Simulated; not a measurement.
Species: the einsteinium ion Es+. Configuration: [Rn] 5f11 7s1. Calculated with a radial shooting solver on a logarithmic mesh with Libxc functionals: non-relativistic Kohn-Sham, MS2 meta-GGA, spin-polarised, spherical densities, point nucleus; open shells are filled with parallel spins first (spin-orbit coupling, left out, can overturn this in heavy ions); meta-GGA in the generalised Kohn-Sham scheme; relativity is left out, which matters for an element this heavy.

Local quantities along the radius. ELF = 1/(1 + alpha^2) is the electron localisation function; alpha = (tau - tau_W)/tau_unif compares the Pauli kinetic energy density with that of the uniform gas (summed over spins); -r V(r) is the screened charge that the Kohn-Sham potential of spin up presents (atomic units).

r (bohr)	ELF	alpha	-r V(r)
0.0009719	0.999	0.02645	98.40
0.001338	0.999	0.02917	98.16
0.001843	0.999	0.03337	97.84
0.002559	0.998	0.04042	97.38
0.003524	0.997	0.05236	96.77
0.004852	0.994	0.07477	95.94
0.006736	0.985	0.1233	94.81
0.009276	0.947	0.2364	93.35
0.01277	0.783	0.5263	91.19
0.01773	0.435	1.139	88.54
0.02442	0.351	1.359	85.20
0.0339	0.594	0.8272	81.03
0.04669	0.699	0.6562	75.94
0.0643	0.479	1.043	69.70
0.08925	0.441	1.125	62.39
0.1229	0.665	0.7090	54.58
0.1693	0.426	1.160	45.87
0.235	0.500	0.9994	36.87
0.3236	0.713	0.6340	28.73
0.4456	0.274	1.627	21.20
0.6186	0.611	0.7972	14.93
0.8519	0.597	0.8213	9.594
1.173	0.363	1.325	6.067
1.629	0.557	0.8912	3.847
2.243	0.447	1.112	2.634
3.089	0.108	2.876	1.937
4.288	0.788	0.5193	1.834
5.905	0.993	0.08515	1.432
8.131	1.000	0.01519	1.328
11.29	1.000	0.004421	1.110

On this mesh the ELF has minima near r = 0.021, 0.075, 0.20, 0.45, 1.2, 3.1 bohr, which separate the shells, and maxima near 0.047 (0.70), 0.12 (0.67), 0.32 (0.71), 0.73 (0.70), 1.9 (0.57).

Self-consistent cycle (total energy in hartree, residual of the potential): 1: -30544.75432, 6e+00; 2: -30547.36930, 4e+00; 3: -30547.90565, 1e+00; 4: -30547.90912, 2e-01; 5: -30547.91478, 1e-01; 6: -30547.91673, 2e-02; 7: -30547.91688, 2e-03; 8: -30547.91688, 3e-03; 9: -30547.91688, 1e-03; 10: -30547.91688, 6e-04; 11: -30547.91687, 3e-04; 12: -30547.91687, 3e-04; 13: -30547.91687, 2e-04; 14: -30547.91686, 4e-04; 15: -30547.91687, 3e-04; 16: -30547.91687, 4e-05; 17: -30547.91687, 7e-05; 18: -30547.91687, 2e-06.

Run time: the run behind this took 0.41 s of wall time on one thread (processor not recorded).
